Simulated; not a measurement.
The numbers below are computed, except where a source is named.
The uranium ion U0.5+, 91.5 electrons, occupied as [Rn] 5f3 6d(3/2: 0.5, 5/2: 0) 7s2 (fractional occupations, a model configuration). Code: a radial shooting solver on a logarithmic mesh with Libxc functionals. Model: Dirac Kohn-Sham, PBE, spin-unpolarised, spherical densities, point nucleus; open shells fill j = l - 1/2 first.

Radial electron density D(r) = 4 pi r^2 rho(r):

```
   r/bohr * D(r) (the largest magnitude, 178, reaches the edge; | marks zero)
0.0006412 |   *
0.0007524 |    *
 0.000883 |     *
 0.001036 |       *
 0.001216 |        *
 0.001416 |          *
 0.001661 |             *
 0.001949 |               *
 0.002288 |                  *
 0.002685 |                      *
  0.00315 |                         *
 0.003697 |                             *
 0.004339 |                                 *
 0.005091 |                                     *
 0.005975 |                                        *
 0.006956 |                                          *
 0.008162 |                                           *
 0.009579 |                                           *
  0.01124 |                                          *
  0.01319 |                                        *
  0.01548 |                                      *
  0.01817 |                                      *
  0.02132 |                                       *
  0.02502 |                                          *
  0.02936 |                                               *
  0.03445 |                                                   *
  0.04011 |                                                      *
  0.04707 |                                                     *
  0.05523 |                                                 *
  0.06481 |                                             *
  0.07606 |                                            *
  0.08926 |                                              *
   0.1047 |                                                   *
   0.1229 |                                                    *
   0.1442 |                                               *
   0.1693 |                                      *
   0.1971 |                                *
   0.2313 |                                 *
   0.2714 |                                     *
   0.3185 |                                    *
   0.3737 |                             *
   0.4386 |                    *
   0.5147 |              *
    0.604 |            *
   0.7088 |           *
   0.8318 |         *
   0.9761 |      *
    1.136 |    *
    1.333 |   *
    1.565 |  *
    1.836 | *
    2.155 |*
    2.529 |*
    2.968 |*
    3.483 *
    4.087 *
    4.796 *
    5.583 *
    6.552 *
    7.689 *
    9.023 *
    10.59 *
```

D(r) has 4 maxima, at r = 0.00877, 0.0421, 0.117, 0.292 bohr, and minima at 0.0180, 0.0743, 0.208 bohr, inside which lie 2.07, 10.90, 30.14 electrons.

The calculation behind this took 0.26 s of wall time on one thread (processor not recorded).
